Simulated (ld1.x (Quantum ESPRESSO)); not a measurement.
N PAW: all-electron and pseudo phase curves

ld1.x (Quantum ESPRESSO) 7.5 input, shortened:

```
&input
   title='N', zed=7., rel=0, dft='PZ', iswitch=3,
   config='[He] 2s1.5 2p3.5'
 /
 &inputp
   pseudotype=3, lpaw=.true., tm=.true., lloc=-2, rcloc=1.20,
   nlcc=.true., rcore=0.65,
   which_augfun='GAUSS', rmatch_augfun=0.60
 /
4
2S  1  0   1.50   0.00  0.75  1.00  0.0
2S  1  0   0.00   3.10  0.75  1.00  0.0
2P  2  1   3.50   0.00  1.45  1.85  0.0
2P  2  1   0.00   1.20  1.45  1.85  0.0
 &test
   configts(1)='2s1.5 2p3.5'
 /
```

The phase is arctan(r·u′/u) with u = r·R(r), unwrapped; energies in Ry, scanned from -3 to 5 Ry. A pole is an energy at which the radial function vanishes at the test radius. The pseudo phase is shifted by a multiple of π to meet the all-electron one at the reference energy, and phase errors are pseudo minus all-electron; the curves can meet again beyond the range given. Levels narrower than the energy grid can be missing from the lists of poles.

```json
{"channel": "s", "radius (bohr)": "2.01", "reference energy (Ry)": "-1.37", "poles, all-electron": "-0.63", "poles, pseudo": "-0.63", "unbroken range about the reference energy with phases within 0.05 rad": "the whole range", "phase error 1 Ry above the reference energy (rad)": "-0.000"}
{"channel": "p", "radius (bohr)": "2.01", "reference energy (Ry)": "-0.55", "poles, all-electron": "0.20", "poles, pseudo": "0.20", "unbroken range about the reference energy with phases within 0.05 rad": "the whole range", "phase error 1 Ry above the reference energy (rad)": "-0.000"}
```

Phases in the s channel:

| E (Ry) | all-electron | pseudo |
| --- | --- | --- |
| -3.00 | 1.160 | 1.160 |
| -2.76 | 1.111 | 1.111 |
| -2.52 | 1.038 | 1.038 |
| -2.28 | 0.920 | 0.920 |
| -2.04 | 0.695 | 0.695 |
| -1.80 | 0.203 | 0.203 |
| -1.56 | -0.601 | -0.601 |
| -1.32 | -1.129 | -1.129 |
| -1.08 | -1.370 | -1.370 |
| -0.84 | -1.498 | -1.498 |
| -0.60 | -1.579 | -1.579 |
| -0.36 | -1.636 | -1.636 |
| -0.12 | -1.680 | -1.680 |
| 0.12 | -1.718 | -1.718 |
| 0.36 | -1.752 | -1.752 |
| 0.60 | -1.785 | -1.785 |
| 0.84 | -1.818 | -1.818 |
| 1.08 | -1.853 | -1.853 |
| 1.32 | -1.890 | -1.890 |
| 1.56 | -1.933 | -1.933 |
| 1.80 | -1.984 | -1.984 |
| 2.04 | -2.046 | -2.046 |
| 2.28 | -2.124 | -2.124 |
| 2.52 | -2.226 | -2.226 |
| 2.76 | -2.365 | -2.365 |
| 3.00 | -2.558 | -2.558 |
| 3.24 | -2.821 | -2.821 |
| 3.48 | -3.148 | -3.148 |
| 3.72 | -3.487 | -3.487 |
| 3.96 | -3.772 | -3.772 |
| 4.20 | -3.984 | -3.984 |
| 4.44 | -4.136 | -4.136 |
| 4.68 | -4.247 | -4.247 |
| 4.92 | -4.329 | -4.329 |

The run behind this took 0.84 s of wall time on one thread (processor not recorded).
